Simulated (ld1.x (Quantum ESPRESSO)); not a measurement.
# Pseudopotential generation for cadmium: TM, PBEsol, scalar-relativistic.

ld1.x (Quantum ESPRESSO) 7.5 input, shortened:

```
&input
   title='Cd', zed=48., rel=1, dft='PBESOL', iswitch=3,
   config='[Kr] 4d10 5s0 5p0'
 /
 &inputp
   pseudotype=2, tm=.true., lloc=-1, rcloc=1.65,
   nlcc=.true.
 /
3
5S  1  0   0.00   0.00  1.70  1.70  0.0
4P  2  1   6.00   0.00  1.45  1.45  0.0
4D  3  2  10.00   0.00  1.00  1.00  0.0
 &test
   configts(1)='4p6 4d10 5s0 5p0'
 /
```

Question: Estimate the cutoffs (Ry, on a coarse ladder) from which the occupation-weighted sum of valence levels, in a spherical-Bessel basis at the reference potential, stays within 10 and 1 mRy of its value at 400 Ry.

Answer: 110 Ry and 160 Ry.

Question: What does a ghost test show?

Answer: Ghost state, extra bound levels that the all-electron valence spectrum of the same l lacks: s at -51.9 eV. A true bound ghost makes a file unfit for plane-wave use.

Question: Which valence shell sets the plane-wave cutoff?

Answer: 4d: its level needs 110 Ry to come within 1 mRy, against 70 Ry for 4p.

Question: Tests: 4p6 4d10 5s2 5p0; 4p6 4d10 5s1 5p0; 4p6 4d9 5s0 5p0; 4p6 4d10 5s1.5 5p0; 4p6 4d10 5s0 5p1; 4p5 4d10 5s2 5p0; 4p6 4d10 5s0 5p2. Which has the largest error in its energy relative to the reference configuration, and how large is it?

Answer: 4p5 4d10 5s2 5p0, with -274 meV (all-electron minus pseudo) on +47.72 eV.

Run time: the run behind this took 1.3 s of wall time on one thread (processor not recorded).
